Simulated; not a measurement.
## Molecular dynamics of Zn6H

The input (input.yaml):

```yaml
accuracy: low
crystal:
  lattice:
    - [5.32, 0.0, 0.0]
    - [2.66, 4.607255, 0.0]
    - [0.0, 0.0, 17.93696]
  atoms:
    - { symbol: Zn, position: [0.0, 0.0, 0.0557508] }
    - { symbol: Zn, position: [0.5, 0.0, 0.0557508] }
    - { symbol: Zn, position: [0.0, 0.5, 0.0557508] }
    - { symbol: Zn, position: [0.5, 0.5, 0.0557508] }
    - { symbol: Zn, position: [-0.1666667, 0.3333333, 0.1933706] }
    - { symbol: Zn, position: [0.3333333, 0.3333333, 0.1933706] }
    - { symbol: Zn, position: [-0.1666667, 0.8333333, 0.1933706] }
    - { symbol: Zn, position: [0.3333333, 0.8333333, 0.1933706] }
    - { symbol: Zn, position: [0.0, 0.0, 0.3309903] }
    - { symbol: Zn, position: [0.5, 0.0, 0.3309903] }
    - { symbol: Zn, position: [0.0, 0.5, 0.3309903] }
    - { symbol: Zn, position: [0.5, 0.5, 0.3309903] }
    - { symbol: H, position: [0.3075185, 0.3418459, 0.5619452] }
    - { symbol: H, position: [0.2274935, 0.2526554, 0.5619452] }
basis:
  ecutwfc: 420.0
kpoints:
  mp_grid: { grid: [2, 2, 1] }
hamiltonian:
  xc: pbe
scf:
  occupations: { method: fermi_dirac, width: 0.15 }
  lower_state_search: "off"
md:
  timestep: 0.75
  n_steps: 320
  ensemble: nve
  initial_velocities: zero
  seed: 361320
  initial_site_velocities:
    - { site: 12, velocity: [0.019887, 0.0, -0.0237] }
    - { site: 13, velocity: [0.019887, 0.0, -0.0237] }
  constraints: [{ sites: [0, 1, 2, 3] }]
```

Run as:

```bash
$ dft run input.yaml --threads 1 --pin off --max-ram 3072MiB --backend cpu --events-out ev --progress --plain --runs-dir out
```

It starts from an unrelaxed structure (largest force component 0.79 eV/Å).

Output, in part (step lines):

```
md step     0: t =     0.00 fs  T =    77.4 K  F+E_penalty+E_count = -39859.02877115 eV  E_kin = 0.099999 eV  conserved = -39858.92877251 eV  (13 SCF iters)
md step     1: t =     0.75 fs  T =    80.5 K  F+E_penalty+E_count = -39859.03311512 eV  E_kin = 0.104007 eV  conserved = -39858.92910809 eV  (6 SCF iters)
md step     2: t =     1.50 fs  T =    86.0 K  F+E_penalty+E_count = -39859.04096086 eV  E_kin = 0.111173 eV  conserved = -39858.92978765 eV  (7 SCF iters)
md step     3: t =     2.25 fs  T =    87.0 K  F+E_penalty+E_count = -39859.04243325 eV  E_kin = 0.112434 eV  conserved = -39858.92999875 eV  (7 SCF iters)
md step     4: t =     3.00 fs  T =    81.8 K  F+E_penalty+E_count = -39859.03505785 eV  E_kin = 0.105759 eV  conserved = -39858.92929845 eV  (7 SCF iters)
md step     5: t =     3.75 fs  T =    77.8 K  F+E_penalty+E_count = -39859.02922107 eV  E_kin = 0.100566 eV  conserved = -39858.92865506 eV  (5 SCF iters)
md step     6: t =     4.50 fs  T =    81.1 K  F+E_penalty+E_count = -39859.03393567 eV  E_kin = 0.104785 eV  conserved = -39858.92915094 eV  (4 SCF iters)
md step     7: t =     5.25 fs  T =    86.9 K  F+E_penalty+E_count = -39859.04227860 eV  E_kin = 0.112336 eV  conserved = -39858.92994211 eV  (4 SCF iters)
[... lines left out ...]
md step   319: t =   239.25 fs  T =    81.1 K  F+E_penalty+E_count = -39859.03480825 eV  E_kin = 0.104809 eV  conserved = -39858.92999973 eV  (4 SCF iters)
md step   320: t =   240.00 fs  T =    76.0 K  F+E_penalty+E_count = -39859.02760253 eV  E_kin = 0.098264 eV  conserved = -39858.92933856 eV  (8 SCF iters)
```

The steps, from the saved trajectory:

```tsv
time (fs)	T (K)	potential energy less start (eV)	conserved less start (meV/atom)
0.0	77	0.000	0.00
7.5	79	-0.002	0.00
15.0	81	-0.005	0.00
22.5	84	-0.009	-0.01
30.0	87	-0.013	-0.01
37.5	90	-0.016	-0.02
45.0	91	-0.018	-0.03
52.5	92	-0.020	-0.04
60.0	93	-0.021	-0.05
67.5	96	-0.025	-0.06
75.0	102	-0.033	-0.07
82.5	110	-0.044	-0.08
90.0	120	-0.057	-0.09
97.5	131	-0.070	-0.09
105.0	140	-0.083	-0.08
112.5	149	-0.093	-0.08
120.0	156	-0.102	-0.07
127.5	161	-0.109	-0.06
135.0	165	-0.114	-0.04
142.5	168	-0.117	-0.03
150.0	169	-0.118	-0.02
157.5	168	-0.117	-0.01
165.0	164	-0.112	0.00
172.5	158	-0.104	0.00
180.0	149	-0.092	0.01
187.5	137	-0.078	0.01
195.0	125	-0.061	0.01
202.5	112	-0.045	0.00
210.0	100	-0.029	0.00
217.5	90	-0.016	-0.01
225.0	82	-0.007	-0.02
232.5	78	-0.001	-0.03
240.0	76	0.001	-0.04
```

The run went to its last step. The conserved energy stayed within 0.09 meV per atom of its start (net change -0.04 meV per atom), so the integration is sound. A run of 0.24 ps of so small a system gives no equilibrium averages. Limits of this set-up: coarse k mesh, thin slab, slab without dipole correction, no dispersion correction for a molecule that may bind weakly, low accuracy level.

Mean squared displacements from the first frame to the last: Zn 0.08 Å², H 25.19 Å².

Last frame:

```xyz
14
Lattice="5.3200 0.0000 0.0000 2.6600 4.6073 0.0000 0.0000 0.0000 17.9370" Properties=species:S:1:pos:R:3
Zn 0.000 0.000 1.000
Zn 2.660 0.000 1.000
Zn 1.330 2.304 1.000
Zn 3.990 2.304 1.000
Zn -0.001 1.536 3.212
Zn 2.659 1.536 3.202
Zn 1.330 3.838 3.211
Zn 3.990 3.837 3.199
Zn -0.005 0.005 5.527
Zn 2.666 0.003 5.532
Zn 1.327 2.300 5.545
Zn 3.992 2.294 5.519
H 6.920 1.512 11.531
H 7.181 1.776 10.902
```

Run time: 41 min on 1 thread of Arm Neoverse V1, on a shared host, peak memory 0.75 GiB.
